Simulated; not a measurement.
Input (PBE/def2-TZVPD):

Input:
```yaml
crystal:
  periodic: [false, false, false]
  atoms:
    - {symbol: Ag, position_ang: [-0.00000000, -0.00000000, -0.34334467]}
    - {symbol: F, position_ang: [0.00000000, 0.00000000, 1.79302218]}
basis:
  gaussian:
    orbitals: def2-TZVPD
hamiltonian:
  xc: {name: PBE}
total_charge: -1
magnetization: {spin_polarized: true, initial_magnetization: 1}
output: {forces: true}
```

End of the output:

```
integrals: 0.02 GiB planned
550 factors; their error is unknown
mean field: 0.19 GiB planned
mean field evaluation 1: about -6709.0736 eV, gradient 4.8e1 eV
mean field evaluation 2: about -6694.9926 eV, gradient 8.8e1 eV
mean field evaluation 4: about -6716.3656 eV, gradient 1.3e1 eV
mean field evaluation 8: about -6716.9174 eV, gradient 6.6e-2 eV
mean field evaluation 16: about -6716.9174 eV, gradient 6.1e-5 eV
mean field -6716.91740905 eV, -246.8421618925 hartree, gradient 6.1e-5 eV, S^2 0.752061; 0 other end points of the search recorded, 0 dependent functions left out
the calculation of the forces begins
reference -6716.91744160 eV, -246.8421630886 hartree; 15, 14 occupied and 65, 66 virtual orbitals, 550 factors
Total energy: -6716.91744160 eV, -246.8421630886 hartree
Atom 0 at    -0.000000    -0.000000    -0.343345 Å, force    -0.000000    -0.000000    -0.091523 eV/Å
Atom 1 at     0.000000     0.000000     1.793022 Å, force     0.000000     0.000000     0.091523 eV/Å
Dipole moment:    -0.000000    -0.000000    -0.502935 e Å
```
